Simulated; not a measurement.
Si+, configuration [Ne] 3s1.75 3p1 4s0.25 (fractional occupations, a model configuration).

Calculated with a radial shooting solver on a logarithmic mesh with Libxc functionals: non-relativistic Kohn-Sham, r2SCAN, spin-polarised, spherical densities, point nucleus; open shells are filled with parallel spins first; meta-GGA in the generalised Kohn-Sham scheme.

Energy parts (eV):
| part | energy |
|---|---|
| total | -7861.430 |
| kinetic | 7850.505 |
| electron-nucleus | -18599.316 |
| Hartree | 3443.602 |
| exchange-correlation | -556.220 |

Orbitals (lengths in bohr, moments of r in powers of bohr; r(90%) holds 90 % of the orbital's charge):
orbital  occ.  eigenvalue (eV)  r(90%)     <r>    <r^2>   <1/r>
1s up       1        -1804.068   0.199  0.1116  0.01678   13.57
1s down     1        -1803.883   0.199  0.1116  0.01677   13.57
2s up       1        -154.1940   0.892  0.5670   0.3839   2.581
2s down     1        -154.0483   0.892  0.5671   0.3838   2.579
2p up       3        -109.1157   0.899  0.5365   0.3628   2.460
2p down     3        -108.8746   0.899  0.5362   0.3619   2.460
3s up       1         -21.3249    3.06   2.045    4.798  0.6575
3s down  0.75         -19.2293    3.10   2.062    4.894  0.6539
3p up       1         -13.3894    3.64   2.386    6.635  0.5569
3p down     0         -11.4282    3.64   2.390    6.633  0.5543
4s up    0.25          -5.0336    8.25   5.752    37.04  0.2251

The highest occupied level is 4s up at -5.034 eV. The configuration is held as typed, so some empty levels lie below it. Virial ratio -V/T = 2.00139. The density falls to 0.001 e/bohr^3 at r = 3.95 bohr. The electron density at the nucleus is 1767 e/bohr^3. The spin density at the nucleus is 1.524 e/bohr^3 (1s -0.041, 2s 0.118, 3s 1.275, 4s 0.172), a Fermi contact field of 79.9 T.

Run time: the run behind this took 0.26 s (wall time) on one thread (processor not recorded).
